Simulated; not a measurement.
Input (B3LYP-D3(BJ)/def2-TZVP):

Input:
```yaml
crystal:
  periodic: [false, false, false]
  atoms:
    - {symbol: C, position_ang: [0.79244279, -0.24455367, 0.02156724]}
    - {symbol: N, position_ang: [-0.34052357, 0.61530541, 0.22609418]}
    - {symbol: C, position_ang: [-1.48983425, 0.07512531, -0.15878398]}
    - {symbol: H, position_ang: [1.53687834, 0.24288710, -0.63621046]}
    - {symbol: H, position_ang: [1.30852568, -0.44326614, 0.98006332]}
    - {symbol: H, position_ang: [0.54671044, -1.23548621, -0.43357449]}
    - {symbol: H, position_ang: [-2.28545094, 0.91105165, 0.08289969]}
basis:
  gaussian:
    orbitals: def2-TZVP
hamiltonian:
  xc: b3lyp
  dispersion: d3bj
total_charge: -1
relax: {f_tol: 0.002, max_steps: 150}
```

Output:

```
WARN dft: RAYON_NUM_THREADS=1 ignored (pool sized by the plan → 1); use --threads N
Functional definition: B3LYP
integrals: 0.03 GiB planned
691 factors; their error is unknown
mean field: 0.32 GiB planned
mean field evaluation 1: about -3626.3450 eV, gradient 2.8e1 eV
mean field evaluation 2: about -3624.8563 eV, gradient 3.5e1 eV
mean field evaluation 4: about -3628.3898 eV, gradient 3.3e0 eV
mean field evaluation 8: about -3628.4045 eV, gradient 4.3e-1 eV
mean field evaluation 16: about -3628.4047 eV, gradient 1.8e-5 eV
mean field -3628.40474761 eV, -133.3414150537 hartree, gradient 1.8e-5 eV, S^2 0.000000; 0 other end points of the search recorded, 0 dependent functions left out
the calculation of the forces begins
reference -3628.40497014 eV, -133.3414232313 hartree; 12, 12 occupied and 105, 105 virtual orbitals, 691 factors
relax step   1: F+E_penalty+E_count = -3628.55887474 eV  Δ(F+E_penalty+E_count) = +0.000e0 eV  max|allowed force component| = 1.648e0 eV/Å  Δτ_max = 0.0000 Å  (28 SCF iters, accepted)
these checks for a lower state are left out or cut short: starts, cluster_reference, orbital_swaps, neighbouring_geometries, increment
integrals: 0.03 GiB planned
691 factors; their error is unknown
mean field: 0.32 GiB planned
mean field -3628.45160059 eV, -133.3431368688 hartree, gradient 1.6e-5 eV, S^2 0.000000; 0 other end points of the search recorded, 0 dependent functions left out
the calculation of the forces begins
reference -3628.45182292 eV, -133.3431450393 hartree; 12, 12 occupied and 105, 105 virtual orbitals, 691 factors
relax step   2: F+E_penalty+E_count = -3628.60567788 eV  Δ(F+E_penalty+E_count) = -4.680e-2 eV  max|allowed force component| = 7.551e-1 eV/Å  Δτ_max = 0.0164 Å  (32 SCF iters, accepted)
these checks for a lower state are left out or cut short: starts, cluster_reference, orbital_swaps, neighbouring_geometries, increment
integrals: 0.03 GiB planned
691 factors; their error is unknown
mean field: 0.32 GiB planned
mean field -3628.46249739 eV, -133.3435373187 hartree, gradient 1.2e-5 eV, S^2 0.000000; 0 other end points of the search recorded, 0 dependent functions left out
the calculation of the forces begins
reference -3628.46271885 eV, -133.3435454575 hartree; 12, 12 occupied and 105, 105 virtual orbitals, 691 factors
relax step   3: F+E_penalty+E_count = -3628.61680123 eV  Δ(F+E_penalty+E_count) = -1.112e-2 eV  max|allowed force component| = 1.022e-1 eV/Å  Δτ_max = 0.0186 Å  (31 SCF iters, accepted)
these checks for a lower state are left out or cut short: starts, cluster_reference, orbital_swaps, neighbouring_geometries, increment
integrals: 0.03 GiB planned
691 factors; their error is unknown
mean field: 0.32 GiB planned
mean field evaluation 32: about -3628.4709 eV, gradient 5.9e-4 eV
mean field -3628.46288917 eV, -133.3435517164 hartree, gradient 1.6e-5 eV, S^2 0.000000; 0 other end points of the search recorded, 0 dependent functions left out
the calculation of the forces begins
reference -3628.46311063 eV, -133.3435598551 hartree; 12, 12 occupied and 105, 105 virtual orbitals, 691 factors
relax step   4: F+E_penalty+E_count = -3628.61716382 eV  Δ(F+E_penalty+E_count) = -3.626e-4 eV  max|allowed force component| = 5.685e-2 eV/Å  Δτ_max = 0.0055 Å  (32 SCF iters, accepted)
these checks for a lower state are left out or cut short: starts, cluster_reference, orbital_swaps, neighbouring_geometries, increment
integrals: 0.03 GiB planned
691 factors; their error is unknown
mean field: 0.32 GiB planned
mean field -3628.46302839 eV, -133.3435568327 hartree, gradient 1.6e-5 eV, S^2 0.000000; 0 other end points of the search recorded, 0 dependent functions left out
the calculation of the forces begins
reference -3628.46324996 eV, -133.3435649754 hartree; 12, 12 occupied and 105, 105 virtual orbitals, 691 factors
relax step   5: F+E_penalty+E_count = -3628.61724771 eV  Δ(F+E_penalty+E_count) = -8.389e-5 eV  max|allowed force component| = 1.083e-2 eV/Å  Δτ_max = 0.0028 Å  (34 SCF iters, accepted)
these checks for a lower state are left out or cut short: starts, cluster_reference, orbital_swaps, neighbouring_geometries, increment
integrals: 0.03 GiB planned
691 factors; their error is unknown
mean field: 0.32 GiB planned
mean field -3628.46303782 eV, -133.3435571794 hartree, gradient 1.6e-5 eV, S^2 0.000000; 0 other end points of the search recorded, 0 dependent functions left out
the calculation of the forces begins
reference -3628.46325940 eV, -133.3435653223 hartree; 12, 12 occupied and 105, 105 virtual orbitals, 691 factors
relax step   6: F+E_penalty+E_count = -3628.61725506 eV  Δ(F+E_penalty+E_count) = -7.356e-6 eV  max|allowed force component| = 1.258e-2 eV/Å  Δτ_max = 0.0027 Å  (32 SCF iters, accepted)
these checks for a lower state are left out or cut short: starts, cluster_reference, orbital_swaps, neighbouring_geometries, increment
integrals: 0.03 GiB planned
691 factors; their error is unknown
mean field: 0.32 GiB planned
mean field -3628.46303985 eV, -133.3435572541 hartree, gradient 1.6e-5 eV, S^2 0.000000; 0 other end points of the search recorded, 0 dependent functions left out
the calculation of the forces begins
reference -3628.46326142 eV, -133.3435653963 hartree; 12, 12 occupied and 105, 105 virtual orbitals, 691 factors
relax step   7: F+E_penalty+E_count = -3628.61726654 eV  Δ(F+E_penalty+E_count) = -1.148e-5 eV  max|allowed force component| = 1.734e-3 eV/Å  Δτ_max = 0.0014 Å  (33 SCF iters, accepted)
integrals: 0.03 GiB planned
691 factors; their error is unknown
mean field: 0.32 GiB planned
mean field evaluation 64: about -3628.4630 eV, gradient 1.6e-5 eV
mean field -3628.46303985 eV, -133.3435572541 hartree, gradient 1.6e-5 eV, S^2 0.000000; 1 other end points of the search recorded, 0 dependent functions left out
the calculation of the forces begins
reference -3628.46326142 eV, -133.3435653963 hartree; 12, 12 occupied and 105, 105 virtual orbitals, 691 factors
Total energy: -3628.61748811 eV, -133.3492331227 hartree
Atom 0 at     0.802990    -0.252428     0.020212 Å, force    -0.001168     0.000146    -0.000205 eV/Å
Atom 1 at    -0.354136     0.613219     0.226052 Å, force    -0.000905     0.000680     0.000013 eV/Å
Atom 2 at    -1.483243     0.100533    -0.149484 Å, force     0.001734    -0.000037     0.000217 eV/Å
Atom 3 at     1.540650     0.240873    -0.632815 Å, force     0.000474    -0.000180     0.000013 eV/Å
Atom 4 at     1.316019    -0.442134     0.976633 Å, force     0.000421    -0.000277     0.000023 eV/Å
Atom 5 at     0.523092    -1.222762    -0.430674 Å, force     0.000220    -0.000414    -0.000080 eV/Å
Atom 6 at    -2.276624     0.883762     0.072131 Å, force    -0.000776     0.000082     0.000020 eV/Å
Dipole moment:     0.726887     0.024494     0.111985 e Å
```
